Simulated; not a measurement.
One change: `CC(Cl)BCl` becomes `C[CH](Cl)[GeH2][F]`.

PBE0-D4/def2-TZVP geometries, multiplicity 1. Each molecule was computed in one conformer, which needn't be the lowest. `CC(Cl)BCl` holds a close contact that its SMILES doesn't draw: B···Cl 2.43 Å.

Scalar relativity is left out up to krypton.

```
                                          property  `CC(Cl)BCl`
                 LUMO energy (PBE/def2-TZVPP) / eV        -2.31
             HOMO–LUMO gap (B3LYP/def2-TZVPP) / eV         6.56
               HOMO–LUMO gap (PBE/def2-TZVPP) / eV         4.66
           HOMO–LUMO gap (ωB97M-V/def2-TZVPP) / eV        11.23
size of the dipole moment (ωB97M-V/def2-TZVPP) / D         2.05
               LUMO energy (B3LYP/def2-TZVPP) / eV        -1.53
```

(1) Give the same properties after the change, and the shifts. (An estimate is asked.)

Answers

(1) The program gave:
| property | `C[CH](Cl)[GeH2][F]` | shift |
| --- | --- | --- |
| LUMO energy (PBE/def2-TZVPP) / eV | -1.02 | 1.29 |
| HOMO–LUMO gap (B3LYP/def2-TZVPP) / eV | 7.67 | 1.11 |
| HOMO–LUMO gap (PBE/def2-TZVPP) / eV | 5.83 | 1.17 |
| HOMO–LUMO gap (ωB97M-V/def2-TZVPP) / eV | 12.29 | 1.06 |
| size of the dipole moment (ωB97M-V/def2-TZVPP) / D | 0.75 | -1.30 |
| LUMO energy (B3LYP/def2-TZVPP) / eV | -0.29 | 1.24 |

With PBE0 the HOMO rises by 0.14 eV and the LUMO rises by 1.30 eV, so the gap widens by about 1.16 eV. PBE moves the HOMO by 0.11 eV and ωB97M-V by 0.17 eV. Dipoles are sizes alone; their direction can turn.

Positive LUMOs are unbound, so they and the gaps depend on the basis.

B3LYP here is the variant with VWN-RPA as its local correlation; programs differ in this.

Wall-clock times of runs on species here (10 to 11 atoms): B97M-V/def2-TZVPP single point, 2.6 s on 4 threads; PBE0-D4/def2-TZVPP single point (2 runs), 1.1 to 6.5 s each on 2 to 4 threads; PBE0-D4/def2-TZVP relaxation (2 runs), 13 to 14 s each on 2 to 4 threads, plus one NVIDIA H100 GPU for one of the runs; PBE0-D4/def2-TZVP vibrational analysis, 52 s on 4 threads. They ran on AMD EPYC 7R13 or AMD EPYC 9R45. The hosts and some GPUs were shared, so the times are rough. The program was a development build.
